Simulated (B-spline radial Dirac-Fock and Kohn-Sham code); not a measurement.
## X-ray scattering factor of U¹⁵⁺

System: uranium as U¹⁵⁺, configuration [Xe] 4f14 5d9.

The run's input, task.json:

```json
{"items": [{
  "Z": 92,
  "q": 15,
  "cfg": [[1, 0, 2], [2, 0, 2], [2, 1, 6], [3, 0, 2], [3, 1, 6], [3, 2, 10], [4, 0, 2], [4, 1, 6], [4, 2, 10], [4, 3, 14], [5, 0, 2], [5, 1, 6], [5, 2, 9]],
  "A": 238,
  "rrms": 5.8571,
  "do": ["scatter"],
  "s": [0.0, 0.05, 0.1, 0.15, 0.2, 0.25, 0.3, 0.35, 0.4, 0.45, 0.5, 0.6, 0.7, 0.8, 0.9, 1.0, 1.1, 1.2, 1.4, 1.6, 1.8, 2.0, 2.5, 3.0, 3.5, 4.0, 5.0, 6.0],
  "pz": [0, 0.1, 0.2, 0.3, 0.4, 0.5, 0.6, 0.8, 1.0, 1.2, 1.4, 1.6, 1.8, 2.0, 2.5, 3.0, 4.0, 5.0, 7.0, 10.0, 15.0, 20.0, 30.0, 40.0, 60.0, 100.0],
  "hv_scatter": [2000, 10000, 17479.3, 20000, 50000, 100000, 200000, 1000000]
}]}
```

Run with: `python xray_run.py task.json out`

Calculated with a radial atomic solver, using relativistic Hartree-Fock (Dirac-Fock) wave functions, averaged over the configuration. f₀ is the Fourier transform of the spherical electron density, S the Waller-Hartree incoherent function, and s = sin θ/λ. The electron scattering factor follows from the Mott-Bethe formula f_e = 0.023934 Å⁻¹·(Z − f₀)/s².

```csv
s (Å⁻¹),f₀,S,f_e (Å)
0,77.000,0.000,–
0.05,76.696,0.257,146.517
0.1,75.798,1.000,38.778
0.15,74.350,2.157,18.774
0.2,72.422,3.626,11.714
0.25,70.099,5.297,8.387
0.3,67.480,7.071,6.521
0.35,64.663,8.877,5.341
0.4,61.745,10.670,4.526
0.45,58.811,12.429,3.923
0.5,55.932,14.150,3.453
0.6,50.539,17.494,2.756
0.7,45.810,20.719,2.256
0.8,41.776,23.792,1.878
0.9,38.345,26.652,1.585
1,35.381,29.254,1.355
1.1,32.757,31.591,1.172
1.2,30.383,33.689,1.024
1.4,26.195,37.341,0.804
1.6,22.681,40.528,0.648
1.8,19.854,43.424,0.533
2,17.685,46.100,0.445
2.5,14.339,51.940,0.297
3,12.300,56.513,0.212
3.5,10.495,59.897,0.159
4,8.816,62.427,0.124
5,6.372,66.033,0.082
6,5.133,68.537,0.058
```

f₀ starts at the number of electrons, 77, and has fallen to half at s ≈ 0.90 Å⁻¹. The sum of ⟨r²⟩ over the electrons is 16.59 bohr². For an ion f_e diverges as s goes to zero, because of the net charge.
